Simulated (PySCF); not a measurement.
**Broadened absorption spectrum of C8H8**

Compound: C8H8.
SMILES: `C=CC#C/C=C/C=C`

Computed, not measured: TDDFT PBE0/def2-SVPD, vertical, gas phase, core orbitals frozen in the response in PySCF. Geometry: GFN2-xTB, one conformer, isolated molecule. Torsions of this conformer, `[CH2:1]=[CH:2][C:3]#[C:4]/[CH:5]=[CH:6]/[CH:7]=[CH2:8]`: C5–C6–C7–C8 180°.

Computed states:

| state | E (eV) | f |
| --- | --- | --- |
| S1 | 4.09 | 1.114 |
| S2 | 4.41 | 0.0000 |
| S3 | 5.22 | 0.0034 |
| S4 | 5.58 | 0.0025 |
| S5 | 6.06 | 0.115 |
| S6 | 6.31 | 0.0020 |

Broadening: Gaussians 0.4 eV wide at half height, area fixed by f = 4.319×10⁻⁹ ∫ε dν̃. The width is an assumption, not a result. The curve ends short of the highest state used, and states not computed would add to its high-energy end.

(1) What does the envelope look like, and where are its maxima?

(2) On this curve, what absorbance would a 10⁻⁴ mol/L sample give at 266 nm over a 1 cm path?

Results:

(1) 
```csv
E (eV),ε (L mol⁻¹ cm⁻¹)
3.49,162
3.55,525
3.61,1501
3.68,4366
3.74,9527
3.80,18348
3.87,33667
3.93,49483
3.99,64198
4.06,74294
4.12,73556
4.19,62098
4.25,46919
4.31,31292
4.38,16662
4.44,8481
4.50,3811
4.57,1281
4.63,440
4.69,135
4.76,34
4.82,21
4.89,36
4.95,65
5.01,107
5.08,164
5.14,209
5.20,239
5.27,249
5.33,242
5.40,230
5.46,231
5.52,257
5.59,363
5.65,596
5.71,1080
```

Maxima: 303 nm (4.09 eV), ε about 75000, made up of S1 (100%); 236 nm (5.26 eV), ε about 250, made up of S3 (88%) and S4 (12%) (ε in L mol⁻¹ cm⁻¹; maxima over ε = 5, shares over 10%). At its high-energy end, 5.71 eV, the curve is still rising (ε about 1100, from S4 and S5).

(2) 266 nm is 4.661 eV, where ε is about 240 L mol⁻¹ cm⁻¹, so A = ε c l ≈ 0.024 (Beer–Lambert, with the gas-phase spectrum and the assumed width).

Cost: the TDDFT PBE0/def2-SVPD run behind this (16 atoms in its input) needed 31 s on one thread of Arm Neoverse V2, with a peak memory of 0.93 GiB. The host was shared, so the time is rough.
